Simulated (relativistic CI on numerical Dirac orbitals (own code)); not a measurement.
**Level scheme of Bk8+**

Calculated at this level of theory: Dirac-Coulomb-Breit CI, orbitals from a KLI potential per configuration, model QED (radiative potential, 1s self-energy scaled to tabulated hydrogen-like ionisation energies), unscaled Slater integrals (own radial code, finite nucleus).

Configuration list (outside the closed core [Xe] 4f14 5d10): 5f6 6s2 6p3, 5f5 6s 6p5. The list is cut by size and lacks configurations that can hold low levels.

```csv
No.,Configuration,Term,J,E (cm⁻¹),%,Next component (%),Landé g
1,5f6(7F) 6p3(2P°),8D°,3/2,0.0,41,27 10F°,2.661
2,5f6(7F) 6p3(2P°),8D°,5/2,4793.2,34,31 10F°,1.959
3,5f6(7F) 6p3(4S°),10F°,7/2,9734.3,34,22 8D°,1.713
4,5f6(7F) 6p3(4S°),10F°,9/2,14070.8,37,19 8F°,1.592
5,5f6(7F) 6p3(2P°),8G°,15/2,16607.6,42,31 10F°,1.464
6,5f6(7F) 6p3(4S°),10F°,11/2,16905.1,37,19 8G°,1.526
7,5f6(7F) 6p3(4S°),10F°,13/2,17693.1,34,29 8G°,1.489
8,5f6(7F) 6p3(2P°),6G°,3/2,21001.4,17,15 4F°,1.086
9,5f6(7F) 6p3(2P°),8F°,1/2,22731.5,55,31 6D°,3.372
10,5f6(7F) 6p3(2P°),6G°,5/2,25729.4,25,13 6F°,1.192
11,5f6(7F) 6p3(2P°),8F°,3/2,26390.1,54,17 6D°,1.807
12,5f6(7F) 6p3(2P°),8F°,5/2,28878.2,42,15 6D°,1.620
13,5f6(7F) 6p3(2P°),6G°,7/2,30008.9,24,16 6F°,1.280
14,5f6(7F) 6p3(2P°),6G°,3/2,30637.7,16,16 6P°,1.447
15,5f6(7F) 6p3(4S°),8F°,7/2,31214.0,28,16 6D°,1.533
16,5f6(7F) 6p3(4S°),6F°,9/2,32928.3,17,10 6G°,1.295
17,5f6(7F) 6p3(4S°),8F°,9/2,34654.1,19,15 6G°,1.432
18,5f6(5G) 6p3(2P°),6F°,1/2,34783.5,33,17 6D°,0.834
19,5f6(5L) 6p3(2P°),6K°,11/2,36842.4,11,7 8L°,1.089
20,5f6(5D) 6p3(4S°),8D°,5/2,37192.0,17,14 6D°,1.456
21,5f6(5L) 6p3(2P°),6K°,13/2,39146.7,14,11 8L°,1.066
22,5f6(5L) 6p3(2P°),6K°,9/2,39315.3,26,16 4I°,0.840
23,5f6(7F) 6p3(4S°),8F°,11/2,39443.8,21,12 6G°,1.274
24,5f6(3H) 6p3(2P°),4I°,15/2,40621.5,12,11 6H°,1.160
25,5f6(5G) 6p3(2P°),6F°,1/2,41513.2,26,21 6D°,1.027
26,5f6(5G) 6p3(2P°),6F°,3/2,41563.6,22,18 6D°,1.287
27,5f6 6s2 6p3,6F°,5/2,41742.1,13,11 4F°,1.286
28,5f6 6s2 6p3,6F°,7/2,42110.9,12,11 8D°,1.235
29,5f6(7F) 6p3(4S°),8F°,13/2,43150.1,35,22 6G°,1.367
30,5f6 6s2 6p3,6F°,11/2,43253.1,14,12 6G°,1.179
31,5f6(5D) 6p3(2P°),6F°,7/2,44138.8,15,12 4F°,1.307
32,5f6(5L) 6p3(4S°),8L°,15/2,44538.5,18,14 6L°,1.123
33,5f6(5G) 6p3(2P°),6F°,3/2,44907.8,29,13 4D°,1.094
34,5f6 6s2 6p3,6H°,13/2,45606.3,15,8 8G°,1.191
35,5f6(5H) 6p3(2P°),6G°,3/2,45619.2,18,14 4F°,0.904
36,5f6(5H) 6p3(2P°),6H°,9/2,45734.1,13,12 6G°,1.177
37,5f6(5L) 6p3(4S°),8L°,17/2,45890.4,22,15 6L°,1.120
38,5f6(5G) 6p3(2P°),6F°,5/2,47268.5,23,14 8G°,1.296
39,5f6(5G) 6p3(2P°),6F°,1/2,47316.9,36,21 8G°,0.345
40,5f6 6s2 6p3,4G°,7/2,48011.7,12,10 6G°,1.106
41,5f6 6s2 6p3,6F°,11/2,48373.6,10,10 6I°,1.135
42,5f6(5D) 6p3(2P°),6F°,9/2,48374.8,19,13 6G°,1.273
43,5f6(5K) 6p3(2P°),6I°,7/2,48674.2,14,12 6H°,0.950
44,5f6(5L) 6p3(4S°),8L°,19/2,48792.0,28,19 6M°,1.148
45,5f6 6s2 6p3,4G°,9/2,48901.0,10,9 4H°,1.159
46,5f6(5H) 6p3(2P°),6G°,5/2,49043.5,23,13 6H°,0.897
47,5f6(5G) 6p3(2P°),6H°,13/2,49899.7,15,10 8G°,1.202
48,5f6(5L) 6p3(2P°),6M°,23/2,50121.7,40,26 8L°,1.200
49,5f6(5G) 6p3(2P°),6H°,11/2,50129.7,14,11 6G°,1.223
50,5f6 6s2 6p3,6F°,7/2,50164.2,13,9 6G°,1.251
51,5f6(5L) 6p3(4S°),8L°,21/2,50693.7,30,27 6M°,1.184
52,5f6(5H) 6p3(2P°),6I°,17/2,50848.1,24,15 4K°,1.205
53,5f6 6s2 6p3,6G°,9/2,51246.2,13,12 6F°,1.229
54,5f6 6s2 6p3,6F°,3/2,51428.0,19,14 6D°,1.128
55,5f6(5G) 6p3(2P°),6F°,5/2,51759.6,16,13 8G°,1.355
56,5f6(5G) 6p3(2P°),6G°,3/2,51853.7,23,15 4F°,0.882
57,5f6(5H) 6p3(2P°),6H°,15/2,51939.3,17,15 6I°,1.190
58,5f6(5F) 6p3(2P°),6G°,11/2,52593.4,13,12 6F°,1.174
59,5f6(5L) 6p3(2P°),4M°,15/2,53162.8,21,11 4L°,1.023
60,5f6(5F) 6p3(2P°),6G°,13/2,54020.8,19,11 4H°,1.217
61,5f6 6s2 6p3,4I°,11/2,54176.8,10,10 6K°,1.035
62,5f6(5K) 6p3(2P°),6I°,9/2,54256.8,14,11 4I°,0.962
63,5f6(5I) 6p3(2P°),6H°,5/2,54881.9,16,11 6G°,0.982
64,5f6(5G) 6p3(2P°),6G°,9/2,55017.5,13,10 6H°,1.145
65,5f6 6s2 6p3,4H°,7/2,55347.5,12,11 6I°,1.001
66,5f6(5D) 6p3(2P°),6F°,11/2,55380.6,14,12 6G°,1.210
67,5f6 6s2 6p3,6H°,9/2,55803.9,10,10 6I°,1.135
68,5f6 6s2 6p3,4G°,5/2,55818.0,13,12 4F°,1.007
69,5f6(5I) 6p3(2P°),6K°,19/2,55976.4,28,20 4L°,1.201
70,5f6 6s2 6p3,6D°,3/2,56054.7,16,12 6F°,1.383
```

Energies count from the lowest computed level; ° marks odd parity. Percentages are summed over parent terms; the parents shown are those of the largest component, closed shells are left out there.

The mean weight of the leading LS term, summed over parents, in these 70 levels is 22 %, and that of the leading jj configuration (from the same eigenvectors) 44 %, so jj coupling describes them better and the LS labels are nominal.

At this charge configurations can still be misplaced by up to about 7 % of their energy. Terms inside the open d or f shell come out 10 to 20 % too wide with unscaled integrals. Levels and lines within the n = 5 or 6 shells can be off by up to 10 % or somewhat more, and those that change n by about 2 %, since core polarisation is missing.

LS names give the leading component of a level, which can be under half, so a name can repeat, a term be missing and a line seem to break the LS rules.

The run behind this took 56 s of wall time on one thread (processor not recorded).
